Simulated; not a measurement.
Results of a calculation; reference values are marked as such.
Exchange energies: the exact (Fock) value of the Kohn-Sham orbitals and density-functional approximations, in hartree. Species: Og [Rn] 5f14 6d10 7s2 7p6; K+ [Ar]. Code: a radial shooting solver on a logarithmic mesh with Libxc functionals. Model: non-relativistic Kohn-Sham, exchange-only B88, spin-polarised, spherical densities, point nucleus. Every spin shell is full or empty, so the densities are truly spherical. Functionals are evaluated on that one density, not self-consistently.

functional,Og,K+
exact,-645.709,-32.5363
LDA,-624.91,-30.091
PBEsol,-635.58,-31.448
revPBE,-643.78,-32.473
PW91,-645.69,-32.494
OPTX,-660.48,-32.573
AM05,-625.77,-30.375
SOGGA,-635.54,-31.436
APBE,-646.59,-32.708
TPSS,-642.23,-32.586
SCAN,-645.15,-32.634
TASK,-635.35,-31.589

Run times: of two timed runs behind this, the shorter took 0.19 s of wall time and the longer 0.52 s, on one thread (processor not recorded).
